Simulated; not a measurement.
All-electron atom: neutral roentgenium in [Hg] 5f14 6p5.5 6d10 7s1 7p0.5 (fractional occupations, a model configuration). Method: Dirac Kohn-Sham, RPBE, spin-unpolarised, spherical densities, point nucleus; open shells fill j = l - 1/2 first; computed with a radial shooting solver on a logarithmic mesh with Libxc functionals.

Normalised radial functions P(r) = r R(r) (large component), r in bohr:

r,5f5/2,5f7/2,7s1/2
0.001743,0.0000,0.0000,0.0618
0.002062,0.0000,0.0000,0.0643
0.002439,0.0000,0.0000,0.0661
0.002908,0.0000,0.0000,0.0668
0.00344,0.0000,0.0000,0.0661
0.00407,0.0000,0.0000,0.0636
0.004814,0.0001,0.0000,0.0589
0.005695,0.0001,0.0001,0.0514
0.006736,0.0002,0.0001,0.0409
0.007969,0.0003,0.0002,0.0270
0.009502,0.0006,0.0004,0.0088
0.01124,0.0010,0.0007,-0.0115
0.0133,0.0018,0.0013,-0.0338
0.01573,0.0031,0.0023,-0.0563
0.01861,0.0054,0.0042,-0.0763
0.02201,0.0092,0.0074,-0.0902
0.02604,0.0157,0.0130,-0.0940
0.03105,0.0270,0.0228,-0.0829
0.03673,0.0444,0.0384,-0.0553
0.04345,0.0715,0.0629,-0.0121
0.05139,0.1123,0.1004,0.0410
0.0608,0.1711,0.1553,0.0926
0.07192,0.2515,0.2315,0.1261
0.08508,0.3544,0.3303,0.1251
0.1014,0.4808,0.4541,0.0763
0.12,0.6047,0.5782,-0.0094
0.142,0.7059,0.6839,-0.1058
0.1679,0.7491,0.7368,-0.1703
0.1986,0.6955,0.6980,-0.1626
0.235,0.5156,0.5361,-0.0689
0.278,0.2047,0.2430,0.0788
0.3315,-0.2256,-0.1738,0.2127
0.3921,-0.6635,-0.6079,0.2392
0.4638,-1.0363,-0.9875,0.1309
0.5487,-1.2636,-1.2308,-0.0733
0.6491,-1.3080,-1.2958,-0.2744
0.7678,-1.1876,-1.1948,-0.3665
0.9083,-0.9603,-0.9813,-0.2935
1.083,-0.6839,-0.7112,-0.0599
1.281,-0.4428,-0.4692,0.2339
1.516,-0.2566,-0.2778,0.5033
1.793,-0.1323,-0.1469,0.6796
2.121,-0.0601,-0.0688,0.7367
2.509,-0.0238,-0.0282,0.6864
2.968,-0.0080,-0.0099,0.5643
3.539,-0.0021,-0.0027,0.4065
4.186,-0.0005,-0.0006,0.2661
4.952,-0.0001,-0.0001,0.1563
5.858,0.0000,0.0000,0.0811
6.929,0.0000,0.0000,0.0359
8.197,0.0000,0.0000,0.0133
9.697,0.0000,0.0000,0.0040
11.56,0.0000,0.0000,0.0009
13.68,0.0000,0.0000,0.0002
16.18,0.0000,0.0000,0.0000
19.14,0.0000,0.0000,0.0000

5f5/2: eigenvalue -67.806 eV, 1 radial node at r = 0.303 bohr, <r> = 0.723 bohr, 90 % of the charge inside 1.09 bohr. 5f7/2: eigenvalue -61.981 eV, 1 radial node at r = 0.309 bohr, <r> = 0.740 bohr, 90 % of the charge inside 1.12 bohr. 7s1/2: eigenvalue -9.321 eV, 6 radial nodes at r = 0.0102, 0.0452, 0.118, 0.255, 0.519, 1.12 bohr, <r> = 2.50 bohr, 90 % of the charge inside 3.69 bohr.

The run behind this needed 0.19 s of wall time on one thread (processor not recorded).
